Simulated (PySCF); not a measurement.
**Relaxation of singlet PNI2**

All numbers come from PBE0 in PySCF with P def2-TZVP, N def2-TZVP, I def2-TZVP with ECP28; scalar-relativistic core potentials, no spin–orbit coupling; density-fitted integrals. A (50,194) grid was used.

A hand-made T-shaped (ligand arrangement 2) start, of C2v symmetry, held to at least that symmetry:

```xyz
4
charge 0 multiplicity 1, angstrom
P     0.0000    0.0000   -0.1483
N     0.0000    0.0000    1.4717
I     2.4385    0.0000   -0.0631
I    -2.4385    0.0000   -0.0631
```

Task: What forces act on the atoms at the start (eV/Å)?

Result: 
```tsv
atom	Fx	Fy	Fz
P1	0.00	0.00	0.88
N2	0.00	0.00	-2.93
I3	1.76	0.00	1.03
I4	-1.76	0.00	1.03
```

Task: What does it relax to?

Result: It ends at C2v with P–I 2.648 Å (×2), P–N 1.553 Å; I–P–I 139.3°, I–P–N 69.6° (×2). A frequency run shows 1 imaginary mode, down to 490i cm⁻¹, so it is a saddle point.

Task: How much energy is released, and in how many steps?

Result: 118.0 kJ/mol in 8 steps.

Run times: of two timed runs behind this (inputs of 4 atoms), the shorter took 51 s of wall time and the longer 78 s, on 8 threads (processor not recorded).
